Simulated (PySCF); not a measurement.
## Nuclear quadrupole coupling in fac-Mo(tacn)(CO)3

Species: fac-Mo(tacn)(CO)3, C9H15MoN3O3 (singlet state).
Geometry (PBE0-D3(BJ)/def2-SVP, Å), atoms numbered from 1 in this order:
```xyz
31
C9H15MoN3O3 angstrom
Mo    -0.8974   -0.7770   -0.9285
N     -0.6417    1.4931   -0.6321
C      0.7242    1.8727   -0.9855
C      1.7639    0.9219   -0.4022
N      1.3834   -0.4842   -0.5755
C      1.7187   -1.3631    0.5423
C      0.7169   -1.2327    1.7169
N     -0.5106   -0.5103    1.3606
C     -0.5571    0.8995    1.7793
C     -1.1291    1.8198    0.7056
H     -1.2854    1.8705   -1.3225
H      0.9650    2.9087   -0.6752
H      0.7832    1.8348   -2.0835
H      2.7444    1.1376   -0.8612
H      1.8940    1.1128    0.6719
H      1.7766   -0.8605   -1.4346
H      2.7483   -1.1862    0.9095
H      1.6801   -2.3889    0.1532
H      1.1998   -0.7531    2.5868
H      0.4364   -2.2456    2.0362
H     -1.3199   -1.0107    1.7167
H     -1.1510    1.0229    2.7009
H      0.4620    1.2152    2.0422
H     -0.9153    2.8708    0.9851
H     -2.2219    1.7003    0.6720
C     -0.9525   -0.8084   -2.8583
O     -0.9620   -0.8119   -4.0254
C     -2.8280   -0.8306   -0.9438
O     -3.9954   -0.8401   -0.9283
C     -0.9056   -2.7102   -0.9643
O     -0.8853   -3.8776   -0.9650
```

Field gradients from the PBE0/pcSseg-1 (def2-TZVP on Mo) density (PySCF, non-relativistic but for the core potentials past Kr), principal values in atomic units, ordered |Vxx| ≤ |Vyy| ≤ |Vzz|:

```json
{"atom": "N2", "Vxx": "0.3735", "Vyy": "0.5879", "Vzz": "-0.9614"}
{"atom": "N5", "Vxx": "0.3883", "Vyy": "0.5926", "Vzz": "-0.9808"}
{"atom": "N8", "Vxx": "0.3797", "Vyy": "0.6171", "Vzz": "-0.9968"}
{"atom": "O27", "Vxx": "0.0033", "Vyy": "0.0771", "Vzz": "-0.0804"}
{"atom": "O29", "Vxx": "0.0102", "Vyy": "0.0801", "Vzz": "-0.0903"}
{"atom": "O31", "Vxx": "0.0052", "Vyy": "0.0771", "Vzz": "-0.0823"}
```

Q: Find the asymmetry η = (Vxx − Vyy)/Vzz and the couplings χ = eQV/h (234.96 MHz × Q in barn × V in au), with Q(14N) = 0.02044 b, Q(17O) = −0.0256 b.

A: 
```csv
atom,environment,nucleus,η,χzz (MHz),χxx (MHz),χyy (MHz)
N2,"nitrogen bonded to 2 C, Mo and H",14N,0.22,-4.617,1.794,2.824
N5,"nitrogen bonded to 2 C, Mo and H",14N,0.21,-4.711,1.865,2.846
N8,"nitrogen bonded to 2 C, Mo and H",14N,0.24,-4.787,1.823,2.964
O27,oxygen bonded to C,17O,0.92,0.484,-0.020,-0.464
O29,oxygen bonded to C,17O,0.77,0.543,-0.062,-0.482
O31,oxygen bonded to C,17O,0.87,0.495,-0.031,-0.464
```

At O27 η is above 0.9: Vyy and Vzz are nearly equal in size and opposite in sign, so a small change could swap them and flip the sign of χzz. 

Q: What is Vzz at O31 in SI units (1 au = 9.71736 × 10²¹ V/m²)?

A: -0.0823 au = -0.800 × 10²¹ V/m².

Were the hydrogens deuterons (Q(2H) = 0.00286 b), χzz would run from 182 kHz (H24, H12 and H17) to 257 kHz (H21).

Isolated species at its PBE0-D3(BJ)/def2-SVP geometry, gas phase. Atoms past krypton carry effective core potentials; spin–orbit coupling is left out. The small basis limits the accuracy of the gradients.

Timing: the PBE0/pcSseg-1 Mo:def2-TZVP NMR shielding run behind this (31 atoms in its input) took 3.8 min of wall time on 2 threads of Intel Xeon Platinum 8259CL, with a peak memory of 3.2 GiB. The host was shared, so the time is rough.
